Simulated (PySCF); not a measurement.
**NMR parameters of WCl2O2(tmeda)**

WCl2O2(tmeda), C6H16Cl2N2O2W, point group C2.

Geometry:
```csv
atom,x (Å),y (Å),z (Å)
W1,-1.396,-1.409,-0.008
Cl2,-1.121,-1.083,2.316
Cl3,-1.059,-1.114,-2.327
O4,-3.083,-1.184,-0.043
O5,-1.145,-3.092,0.014
N6,1.126,-1.012,-0.007
C7,1.773,-1.300,1.280
C8,1.759,-1.888,-1.004
C9,1.319,0.400,-0.370
C10,0.380,1.323,0.383
N11,-1.028,1.117,0.010
C12,-1.315,1.770,-1.275
C13,-1.916,1.735,1.006
H14,2.869,-1.190,1.182
H15,1.540,-2.328,1.587
H16,1.410,-0.632,2.067
H17,2.849,-1.708,-1.036
H18,1.328,-1.710,-1.995
H19,1.574,-2.935,-0.730
H20,1.147,0.492,-1.452
H21,2.366,0.703,-0.182
H22,0.672,2.375,0.203
H23,0.467,1.147,1.465
H24,-1.220,2.866,-1.167
H25,-2.337,1.525,-1.591
H26,-0.636,1.422,-2.059
H27,-1.750,2.827,1.043
H28,-2.959,1.539,0.726
H29,-1.737,1.302,1.995
```

GIAO calculations in PySCF on the PBE0-D3(BJ)/def2-SVP structure: isolated species, scalar relativity only through the core potential, equivalent atoms averaged; basis pcSseg-1 (def2-TZVP on W).

**Question.** Give the isotropic shieldings (ppm) with PBE0, wB97X-D.

**Answer.** 
```tsv
atoms	environment	PBE0	wB97X-D
Cl2/Cl3	chlorine bonded to W	772	807
O4/O5	oxygen bonded to W	-597.0	-595.1
N6/N11	nitrogen bonded to 3 C, W	209.6	213.5
C9/C10	carbon bonded to C, N, 2 H	127.5	127.9
C7/C8/C12/C13	carbon bonded to N, 3 H	132.9	133.0
H14/H15/H16/H17/H18/H19/H24/H25/H26/H27/H28/H29	hydrogen on a carbon bonded to N	28.60	28.73
H20/H21/H22/H23	hydrogen on a carbon bonded to C, N	29.14	29.28
HOMO–LUMO gap (eV)	–	6.21	9.82
```

**Question.** And the chemical shifts, against references computed in the same way?

**Answer.** 
```
                                          atoms  nucleus, reference   PBE0  wB97X-D
                                        Cl2/Cl3      $^{35}$Cl, HCl    171      133
                                          O4/O5       $^{17}$O, H2O  931.6    928.3
                                         N6/N11       $^{15}$N, NH3   56.1     50.5
                                         C9/C10       $^{13}$C, TMS   56.9     56.6
                                  C7/C8/C12/C13       $^{13}$C, TMS   51.5     51.5
H14/H15/H16/H17/H18/H19/H24/H25/H26/H27/H28/H29        $^{1}$H, TMS   2.67     2.65
                                H20/H21/H22/H23        $^{1}$H, TMS   2.13     2.10
```

**Question.** Which part of the shielding of Cl2/Cl3 depends on the functional?

**Answer.** Diamagnetic: PBE0 1153, wB97X-D 1153 ppm; paramagnetic: PBE0 -381, wB97X-D -347 ppm. The diamagnetic part, set mainly by inner electrons, hardly moves; the paramagnetic part goes with low-lying magnetically allowed excitations and carries the spread.

W is described by an effective core potential, so it has no shielding of its own here; spin–orbit effects on the atoms bonded to it, which can be large, are absent, and the values of these neighbours are rough. The averaged H atoms aren't alike in the static structure (σ from 28 to 30 ppm); the average presumes fast exchange among these sites. Unscaled 17O shifts of doubly bonded oxygen tend to come out too high, by tens of ppm or more. Experimental scales use liquid or dissolved standards, which lie at an offset from isolated NH3 (liquid NH3: subtract about 20 ppm) and H2O (liquid H2O: subtract about 36 ppm).

Wall times with 29 atoms in the input: PBE0/pcSseg-1 W:def2-TZVP NMR shielding, 1.7 min; wB97X-D/pcSseg-1 W:def2-TZVP NMR shielding, 1.8 min. They ran on 2 threads of Intel Xeon 6975P-C. This isn't a like-for-like benchmark. The hosts were shared, so the times are rough.
